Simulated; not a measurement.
C₂H₂Cl₂FSi, SMILES `[CH]=C[Si](F)(Cl)Cl` radical. Total charge 0; spin multiplicity 2.

```xyz
8

C    -1.6848   -0.3246    0.6759
C    -0.6666   -0.7561   -0.0155
Si    0.8054    0.3289   -0.2451
F     0.5508    1.7052    0.4945
Cl    2.4772   -0.5044    0.5481
Cl    1.1390    0.7279   -2.2067
H    -1.9584    0.5726    1.2137
H    -0.6627   -1.7496   -0.4650
```

Question: List the harmonic frequencies (cm⁻¹, unscaled) at PBE0-D4/def2-TZVP. (Best estimate.)

Answer: Computed: 64, 152, 160, 177, 264, 272, 345, 518, 587, 652, 731, 866, 893, 934, 1159, 1649, 3121, 3252.

Question: Is this a minimum?

Answer: Yes, all 18 modes are real.

Question: Give the ideal-gas thermochemistry at 298.15 K and 1 bar (rigid rotor, harmonic oscillator; point group Cs, symmetry number 1).

Answer: Zero-point energy 94.5 kJ/mol; H(298) − E = 116.9 kJ/mol; entropy 374.3 J/(mol·K), of which translation 170.8, rotation 120.3, vibration 77.3, electronic 5.8; G(298) − E = 5.3 kJ/mol. Modes under 100 cm⁻¹ are hindered rotations or soft bends, so the harmonic entropy is rough.

Question: Rotational constants (cm⁻¹)?

Answer: 0.06376, 0.05812, 0.04092.

Wall times of runs on this molecule (8 atoms): PBE0-D4/def2-TZVP relaxation, 43 s; PBE0-D4/def2-TZVP vibrational analysis, 1.7 min. They ran on one NVIDIA H100 GPU, with 2 threads (processor not recorded). Some GPUs were shared, so the times are rough. The program was a development build.
